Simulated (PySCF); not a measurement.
Caution: the highest occupied level lies above zero, so the state may not be bound. This triplet is an excited state, 1.20 eV above the relaxed singlet at the level B3LYP-D3(BJ)/def2-TZVPD // B3LYP-D3(BJ)/def2-SVPD (PySCF).

# CH3BF, SMILES `C[B-]F` (excited triplet) (charge -1, multiplicity 3)

All values below come from PBE-D3(BJ)/def2-TZVPD // B3LYP-D3(BJ)/def2-SVPD in PySCF 2.14.0.

| Quantity | Result |
|---|---|
| highest occupied spin orbital | 3.41 eV |
| total energy | -164.4351 Ha |
| cost | roughly 50 core-seconds |

Bond lengths (Å): C1–B2 1.595, C1–H4 1.120, C1–H5 1.120, C1–H6 1.104, B2–F3 1.429. Bond angles (°): B2–C1–H4 113.9, B2–C1–H5 113.9, B2–C1–H6 110.6, H4–C1–H5 105.2, H4–C1–H6 106.3, H5–C1–H6 106.3, C1–B2–F3 119.4.
Charge -1, spin multiplicity 3.
